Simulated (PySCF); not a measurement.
## Spinor energies of Md⁹⁹⁺ (mendelevium, charge +99)

Start: 1s2. Calculated with PySCF 2.14 in an even-tempered Gaussian basis (15 s from 49 bohr⁻², ratio 2.6; 13 p from 64 bohr⁻², ratio 2.6; 6 d from 66 bohr⁻², ratio 2.8; 3 f from 2700 bohr⁻², ratio 2.8): generalised Hartree-Fock with the X2C-1e Hamiltonian and a Gaussian nucleus; spin-orbit coupling (SO) screened by Boettger's factors.

| spinor shell | electrons | ε, screened SO (eV) | weight of nominal j (screened SO) | rms radius, screened SO (bohr) |
| --- | --- | --- | --- | --- |
| 1s1/2 | 2 | -162628.4 | 1.000 | 0.0130 |

```tsv
quantity	screened SO
E (hartree)	-12045.01967
M_J	0
⟨J²⟩	0.000
⟨L²⟩	0.000
⟨S²⟩	0.000
```

Breit and QED terms are absent; they matter most for the inner s and p1/2 levels.

Densities and radii are taken from the X2C orbitals without a picture-change correction, which distorts them close to the nucleus.
